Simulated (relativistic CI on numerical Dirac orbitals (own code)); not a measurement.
**Electric-dipole transitions in Lv⁷⁰⁺**

These numbers are calculated, not measured: Dirac-Coulomb-Breit CI, separate exchange-only KLI orbitals for each configuration, a model potential for QED, unscaled Slater integrals (own radial code, finite nucleus).

CI space (outside the closed core [Ar] 3d10): 4s2.4p6.4d10, 4s2.4p6.4d9.4f, 4s2.4p5.4d10.4f, 4s2.4p6.4d9.5s, 4s.4p6.4d10.4f, 4s2.4p6.4d9.5p, 4s2.4p6.4d9.5d, 4s2.4p5.4d10.5s, 4s2.4p6.4d9.5f, 4s2.4p6.4d9.5g, 4s2.4p5.4d10.5p, 4s2.4p6.4d9.6s, 4s2.4p5.4d10.5d, 4s2.4p6.4d9.6p, 4s.4p6.4d10.5s, 4s2.4p5.4d10.5f, 4s2.4p6.4d9.6d, 4p6.4d10.4f2, 4p6.4d9.4f3, 4p5.4d10.4f3, 4p6.4d9.4f2.5s, 4p6.4d9.4f2.5p, 4p6.4d9.4f2.5d. Double excitations out of closed p, d and f shells are left out; levels of such configurations are missing from the list, as are those of other unlisted configurations, and high levels can miss mixing partners. These lack a partner that the ground configuration has and come out too high: 4s2.4p5.4d10.5s, 4s2.4p6.4d9.5f, 4s2.4p6.4d9.5g, 4s2.4p5.4d10.5p, 4s2.4p6.4d9.6s.

```
λ vac (nm)                      Lower                       Upper   A (s⁻¹)  log gf  S velocity/length
   0.49039      4s2.4p6.4d10 1S_0 [1]   4s2.4p6.4d9.5f 1P°_1 [93]  1.78e+14    0.28               0.95
   0.52221      4s2.4p6.4d10 1S_0 [1]   4s2.4p6.4d9.5f 1P°_1 [84]  2.59e+14    0.50               0.95
   0.58001   4s2.4p6.4d9.4f 3H°_5 [4]   4s2.4p6.4d9.5g 3H_5 [101]  2.34e+13    0.11               0.97
   0.58005   4s2.4p6.4d9.4f 3P°_0 [2]    4s2.4p6.4d9.5g 3D_1 [96]  7.60e+13    0.06               0.95
   0.58065   4s2.4p6.4d9.4f 3P°_1 [3]    4s2.4p6.4d9.5g 3D_2 [97]  8.33e+13    0.32               0.96
   0.58099  4s2.4p6.4d9.4f 3H°_4 [14]   4s2.4p6.4d9.5g 3I_5 [120]  1.66e+14    0.96               0.97
   0.58114  4s2.4p6.4d9.4f 3F°_2 [15]   4s2.4p6.4d9.5g 1F_3 [121]  1.24e+14    0.64               0.97
   0.58139   4s2.4p6.4d9.4f 3D°_2 [5]    4s2.4p6.4d9.5g 3F_3 [99]  9.89e+13    0.55               0.97
   0.58179   4s2.4p6.4d9.4f 3H°_5 [4]    4s2.4p6.4d9.5g 3I_6 [98]  1.65e+14    1.04               0.97
   0.58212   4s2.4p6.4d9.4f 3P°_1 [3]    4s2.4p6.4d9.5g 3D_1 [96]  8.55e+13    0.12               0.94
   0.58216   4s2.4p6.4d9.4f 3F°_3 [6]   4s2.4p6.4d9.5g 3G_4 [100]  1.17e+14    0.73               0.97
   0.58230   4s2.4p6.4d9.4f 3G°_4 [7]   4s2.4p6.4d9.5g 3H_5 [101]  1.41e+14    0.90               0.97
   0.58241   4s2.4p6.4d9.4f 3G°_4 [7]   4s2.4p6.4d9.5g 3G_4 [100]  4.28e+13    0.29               0.96
   0.58259  4s2.4p6.4d9.4f 3G°_3 [16]   4s2.4p6.4d9.5g 3H_4 [123]  1.47e+14    0.83               0.98
   0.58273   4s2.4p6.4d9.4f 3D°_2 [5]    4s2.4p6.4d9.5g 3D_2 [97]  6.85e+13    0.24               0.95
   0.58279   4s2.4p6.4d9.4f 3F°_3 [6]    4s2.4p6.4d9.5g 3F_3 [99]  6.09e+13    0.34               0.96
   0.59330  4s2.4p6.4d9.4f 1P°_1 [18]   4s2.4p6.4d9.5g 1D_2 [125]  1.15e+14    0.48               1.02
   0.59364  4s2.4p6.4d9.4f 3P°_2 [17]   4s2.4p6.4d9.5g 3D_3 [122]  1.49e+14    0.74               0.96
   0.59436   4s2.4p6.4d9.4f 1D°_2 [9]   4s2.4p6.4d9.5g 1F_3 [104]  1.26e+14    0.67               0.96
   0.59464   4s2.4p6.4d9.4f 3H°_6 [8]   4s2.4p6.4d9.5g 3I_7 [102]  1.67e+14    1.12               0.97
   0.59473  4s2.4p6.4d9.4f 3H°_5 [19]   4s2.4p6.4d9.5g 3I_6 [124]  1.67e+14    1.06               0.97
   0.59508  4s2.4p6.4d9.4f 3F°_3 [20]   4s2.4p6.4d9.5g 3F_4 [126]  1.48e+14    0.85               0.97
   0.59536  4s2.4p6.4d9.4f 3G°_4 [21]   4s2.4p6.4d9.5g 3H_5 [127]  1.54e+14    0.95               0.97
   0.59539  4s2.4p6.4d9.4f 3F°_4 [10]   4s2.4p6.4d9.5g 3G_5 [107]  1.39e+14    0.91               0.97
   0.59591  4s2.4p6.4d9.4f 3G°_5 [11]   4s2.4p6.4d9.5g 3H_6 [109]  1.50e+14    1.02               0.97
   0.59612  4s2.4p6.4d9.4f 3D°_3 [12]   4s2.4p6.4d9.5g 1G_4 [110]  1.30e+14    0.79               0.97
   0.60078  4s2.4p6.4d9.4f 3D°_1 [13]   4s2.4p6.4d9.5g 1D_2 [111]  1.15e+14    0.49               1.00
   0.66205      4s2.4p6.4d10 1S_0 [1]  4s2.4p5.4d10.5s 1P°_1 [39]  7.93e+13    0.19               0.95
   0.84329  4s2.4p6.4d9.4f 3P°_2 [17]   4s2.4p5.4d10.4f 3D_3 [56]  3.06e+13    0.36               0.93
   0.84464  4s2.4p6.4d9.4f 3H°_5 [19]   4s2.4p5.4d10.4f 3G_4 [57]  5.73e+13    0.74               0.97
   0.84543  4s2.4p6.4d9.4f 3H°_4 [14]   4s2.4p5.4d10.4f 3G_3 [46]  6.01e+13    0.65               0.97
   0.85014  4s2.4p6.4d9.4f 3F°_3 [20]   4s2.4p5.4d10.4f 3D_3 [56]  3.31e+13    0.40               0.97
   0.92804  4s2.4p5.4d10.4f 3G_4 [23]   4s.4p6.4d10.4f 3F°_3 [69]  4.65e+13    0.62               0.98
   0.92816  4s2.4p5.4d10.4f 3G_5 [26]   4s.4p6.4d10.4f 3F°_4 [80]  4.40e+13    0.71               0.98
    1.9352      4s2.4p6.4d10 1S_0 [1]   4s2.4p6.4d9.4f 1P°_1 [18]  1.55e+13    0.42               0.72
    1.9502  4s2.4p6.4d9.5p 3F°_2 [36]    4s2.4p6.4d9.5d 3G_3 [65]  1.15e+13    0.66               1.02
    1.9540  4s2.4p6.4d9.5p 3F°_3 [33]    4s2.4p6.4d9.5d 3G_4 [49]  1.14e+13    0.77               1.02
    2.1443   4s2.4p6.4d9.5s 3D_2 [35]   4s2.4p6.4d9.5p 3F°_3 [52]  8.56e+12    0.62               1.01
    2.1449   4s2.4p6.4d9.5s 3D_3 [30]   4s2.4p6.4d9.5p 3F°_4 [40]  8.49e+12    0.72               1.02
    2.1950   4s2.4p6.4d9.4f 3H°_5 [4]   4s2.4p5.4d10.4f 3G_4 [23]  4.97e+12    0.51               0.91
    2.1964   4s2.4p6.4d9.4f 3H°_6 [8]   4s2.4p5.4d10.4f 3G_5 [26]  4.80e+12    0.58               0.91
    2.1991  4s2.4p6.4d9.4f 3G°_5 [11]   4s2.4p5.4d10.4f 3F_4 [28]  3.58e+12    0.37               0.90
    2.2031   4s2.4p6.4d9.4f 3G°_4 [7]   4s2.4p5.4d10.4f 3F_3 [25]  3.91e+12    0.30               0.90
    2.4830      4s2.4p6.4d10 1S_0 [1]   4s2.4p6.4d9.4f 3D°_1 [13]  2.66e+12   -0.13               0.66
    4.8471  4s2.4p6.4d9.5p 3F°_4 [40]    4s2.4p6.4d9.5d 3G_5 [59]  1.14e+12    0.64               1.06
```

Terms are leading LS components. Brackets give the number of a level in order of energy, since labels repeat. The list gives strong lines, with weight on those to low levels, among the lowest 400 of 2658 levels, so that lines to higher ones, which can be the strongest, are missing. Levels whose partners in the same complex of configurations lie outside the list can be far off, and so can their lines. Rates are taken at the computed energies, electric ones in the length gauge. A velocity-to-length ratio far from 1 marks an uncertain rate.

At this charge energies of transitions that change n are usually good to better than 1 %, and those within a shell (Δn = 0) to a few per cent.

LS names give the leading component of a level, which can be under half, so a name can repeat, a term be missing and a line seem to break the LS rules.

Run time: the calculation behind this took 2.7 s of wall time on one thread of Intel Xeon 6975P-C (Granite Rapids). The host was shared with other jobs, which can slow a run.
